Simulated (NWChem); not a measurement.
System: AlAsH$_{3}$F$_{3}$; SMILES of its parts [AsH3].[F][Al]([F])[F]

The following NWChem deck was run.

```
start job
memory heap 200 mb stack 900 mb global 1100 mb
geometry units angstroms noautoz
  Al     0.000000     0.000000     1.147836
  F     -0.040838     1.658853     1.388463
  F      1.457027    -0.794060     1.388463
  F     -1.416190    -0.864793     1.388463
  As     0.000000     0.000000    -1.441145
  H      1.130608     0.691978    -2.185943
  H     -1.164575     0.633146    -2.185943
  H      0.033967    -1.325124    -2.185943
end
basis spherical
  * library 6-31g*
end
dft
  xc xctpssh
  iterations 150
  mulliken
end
task dft energy
```

Geometry: optimised at PBE-D3(BJ)/def2-SVP.

Problem. Predict the main results of this run. (TPSSh/6-31G* (spherical d).) Quantities: energy (Ha); highest occupied level (eV); orbital gap (eV); dipole (D).

Solution. The energy (Ha) is -2779.49. The highest occupied level (eV) comes out as -8.74. The orbital gap (eV) comes out as 7.92 and the dipole (D) is 5.23.
